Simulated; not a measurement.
Reaction (substitution at a C–O bond): `N=C[O][AlH2]` + `CNC=O` → `CN(C=N)C=O` + `[OH][AlH2]`

Program: an electronic-structure code. Geometries: PBE0-D4/def2-TZVP. ΔE: electronic, gas phase. CCSD(T)/CBS is the MP2 limit (def2-TZVPP, def2-QZVPP) plus CCSD(T) − MP2 in def2-TZVPP, frozen cores. This one scheme is used for every species. DFT in def2-TZVPP. One conformer a species, not always the lowest.

```csv
level,ΔE (kJ/mol)
PBE-D4,-20.9
MP2/def2-TZVPP,-31.3
CCSD/def2-TZVPP,-22.0
CCSD(T)/def2-TZVPP,-25.0
```

(1) What does CCSD(T)/CBS give? (An estimate is asked.)

Largest T1 diagnostic among the species: 0.015.

## Answers

(1) The program gave: -25.1 kJ/mol. The listed levels differ from it by 4.2, -6.2, 3.1, 0.1 kJ/mol.

In def2-TZVPP, CCSD(T) changes the Hartree–Fock value by −19.9 kJ/mol (the triples alone add −3.0 kJ/mol) and MP2 changes it by −26.3 kJ/mol. The D4 term adds −4.4 kJ/mol with B3LYP and −2.5 kJ/mol with PBE0; it sums over pairs of atoms, weighted by their polarisabilities, and B3LYP, whose exchange is more repulsive, gets the larger term.

B3LYP here is the variant with VWN-RPA as its local correlation; programs differ in this.

CCSD(T)/CBS has its own doubt, a few kJ/mol and more with outer-core shells, so smaller differences from it don't rank the levels.

Wall-clock times of runs on species here (5 to 12 atoms): PBE-D4/def2-TZVPP single point (4 runs), 0.7 to 2.6 s each on 2 to 4 threads; PBE0-D4/def2-TZVP vibrational analysis (3 runs), 22 to 99 s each on 2 threads. They ran on AMD EPYC 7R43 or Arm Neoverse V1 (where recorded). Some hosts were shared with other jobs. The program was a development build.
